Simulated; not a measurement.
The gradient vanishes at this geometry of AsH3 (point group D3h).

```xyz
4

As    -0.0004     0.0000     0.0000
H     -0.7389     0.0000     1.2810
H     -0.7389     0.0000    -1.2810
H      1.4781     0.0000     0.0000
```
Charge 0, spin multiplicity 1.

**Question.** Minimum or saddle, according to PBE/def2-TZVP, restricted as run?

**Answer.** First-order saddle, 1082i cm⁻¹. Vibrational wavenumbers (cm⁻¹): 1082i, 871, 871, 2356, 2424, 2425. The lowest imaginary mode moves mainly H2, H3, H4. Stepping along it and relaxing lowers the energy by 166.9 kJ/mol: the bonds are kept, in a shape that is pyramidal, angles summing to 273° (that point against this one: As–H 1.54 against 1.48 Å; sorted bond angles differing by up to 29°), and the point group is then C3v (minimum).
